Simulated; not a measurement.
Computed with an electronic-structure code on PBE0-D4/def2-TZVP structures; ΔE is electronic, products minus reactants. CBS: MP2 limit from def2 TZ/QZ plus the TZ coupled-cluster correction, frozen cores. This one scheme is used for every species, atoms too. Functionals use def2-TZVPP. B3LYP here is the variant with VWN-RPA as its local correlation; programs differ in this. HSE06 is defined as in plane-wave codes. No spin–orbit coupling; open shells (•) take unrestricted orbitals. Spin–orbit coupling would lower the free atoms: a little for C, Si; clearly for Ge. Bonds to Ge are less sure, by a few kJ/mol each and by 10 to 20 or more in all where they break to atoms, as the def2 sets lack core-valence functions. Scalar relativity is left out up to krypton. One conformer a species, not always the lowest.

`[SiH3]N[CH2][GeH3]` → C• + Ge• + 9 H• + N• + Si•  (atomization)

`[SiH3]N[CH2][GeH3]`:

Z-matrix (Å, degrees):
```
Si
N 1 1.719
H 1 1.486 2 107.4
H 1 1.495 2 114.8 3 120.7
H 1 1.488 2 108.5 3 -119.9
C 2 1.449 1 122.7 3 175.5
H 2 1.008 1 118.1 3 -31.1
Ge 6 1.970 2 111.2 1 -150.8
H 6 1.099 2 113.5 1 85.4
H 6 1.095 2 109.1 1 -33.0
H 8 1.542 6 108.2 2 -52.6
H 8 1.540 6 111.1 2 -172.2
H 8 1.537 6 110.1 2 66.1
```

```
             level  ΔE (kJ/mol)  difference from CCSD(T)/CBS
       LDA (SPW92)       4613.8                        499.7
         revPBE-D4       4029.4                        -84.7
           BLYP-D4       4073.7                        -40.4
         r2SCAN-D4       4089.7                        -24.4
            B97M-V       4121.6                          7.5
           PBE0-D4       4069.8                        -44.3
          B3LYP-D4       4106.5                         -7.6
        r2SCANh-D4       4074.1                        -40.0
        r2SCAN0-D4       4052.6                        -61.5
          HSE06-D4       4070.9                        -43.2
          BHLYP-D4       4032.3                        -81.8
      CAM-B3LYP-D4       4127.7                         13.6
           ωB97X-V       4133.2                         19.1
           ωB97M-V       4103.6                        -10.5
            B2PLYP       4052.7                        -61.4
          PBE-QIDH       4055.5                        -58.6
               PBE       4078.1                        -36.0
            revPBE       3950.9                       -163.2
              BLYP       4016.7                        -97.4
            r2SCAN       4083.2                        -30.9
              PBE0       4047.7                        -66.4
             B3LYP       4064.6                        -49.5
           r2SCANh       4067.2                        -46.9
           r2SCAN0       4044.9                        -69.2
             HSE06       4050.3                        -63.8
         CAM-B3LYP       4105.2                         -8.9
           LC-ωPBE       4063.4                        -50.7
       HF/def2-SVP       2990.4                      -1123.7
      MP2/def2-SVP       3829.8                       -284.3
     CCSD/def2-SVP       3819.7                       -294.4
  CCSD(T)/def2-SVP       3851.9                       -262.2
     HF/def2-TZVPP       2990.5                      -1123.6
    MP2/def2-TZVPP       4001.8                       -112.3
SCS-MP2/def2-TZVPP       4040.9                        -73.2
   CCSD/def2-TZVPP       3971.3                       -142.8
CCSD(T)/def2-TZVPP       4016.0                        -98.1
    MP2/def2-QZVPP       4059.9                        -54.2
SCS-MP2/def2-QZVPP       4109.7                         -4.4
      HF/CBS(def2)       2996.8                      -1117.3
    CCSD/CBS(def2)       4069.4                        -44.7
       CCSD(T)/CBS       4114.1                            0
```

Largest T1 diagnostic among the species: 0.012.

Leaving LDA and LC-ωPBE aside and taking each functional with its dispersion term where it has one, the values spread over 103.8 kJ/mol, from revPBE-D4 to ωB97X-V. LDA lies +535.8 kJ/mol from PBE without D4, its usual overbinding. From PBE to PBE0 (25 % exact exchange), in def2-TZVPP and without D4, ΔE moves by −30.4 kJ/mol: exact exchange takes away binding that semilocal exchange gives to molecules.

For atomizations the MP2-based limit and the directly extrapolated one differ by several kJ/mol either way, and by 10 to 25 for some Ge, Se and Sn compounds, so smaller differences from it don't rank the levels.

Wall times of runs on species here (13 atoms): revPBE-D4/def2-TZVPP single point, 1.6 s; CAM-B3LYP-D4/def2-TZVPP single point, 3.2 s; r2SCANh-D4/def2-TZVPP single point, 4 s; B3LYP-D4/def2-TZVPP single point, 7 s; wB97M-V/def2-TZVPP single point, 16 s; CCSD(T)/def2-TZVPP single point, 5.3 min. They ran on 4 threads of Arm Neoverse V1 (where recorded). Some hosts were shared, so the times are rough. The program was a development build.
